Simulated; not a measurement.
All-electron atom: Bh0.75+ in [Rn] 5f14 7s2 6d(up 3.25, down 1) (fractional occupations, a model configuration). All-electron calculation, scalar-relativistic Kohn-Sham, PBE, spin-polarised, spherical densities, finite nucleus; Fermi nuclear charge, rms radius 5.97 fm (estimated from 0.836 A^(1/3) + 0.57 fm). Program: a radial shooting solver on a logarithmic mesh with Libxc functionals.

Unscreened Slater integrals over Kohn-Sham orbitals (cm^-1). They are taken over the spin-up orbitals.

integral,value
"F0(6d,6d)",96150
"F2(6d,6d)",50322
"F4(6d,6d)",33271
"F0(6d,7s)",81015
"G2(6d,7s)",30759
"F0(6d,5f)",121970
"F2(6d,5f)",34550
"F4(6d,5f)",16978
"G1(6d,5f)",13329
"G3(6d,5f)",11226
"G5(6d,5f)",8830.1
"F0(7s,7s)",73002
"F0(7s,5f)",93120
"G3(7s,5f)",4139.8
"F0(5f,5f)",239050
"F2(5f,5f)",120680
"F4(5f,5f)",79854
"F6(5f,5f)",59084

Derived for the open shells (J is the average intra-shell exchange parameter used in DFT+U). 6d: Racah B = F2/49 - 5 F4/441 = 649.8 cm^-1, C = 35 F4/441 = 2641 cm^-1, C/B = 4.06, F4/F2 = 0.661, J = (F2 + F4)/14 = 5971 cm^-1.

Time and hardware: the run behind this took 0.48 s of wall time on one thread (processor not recorded).
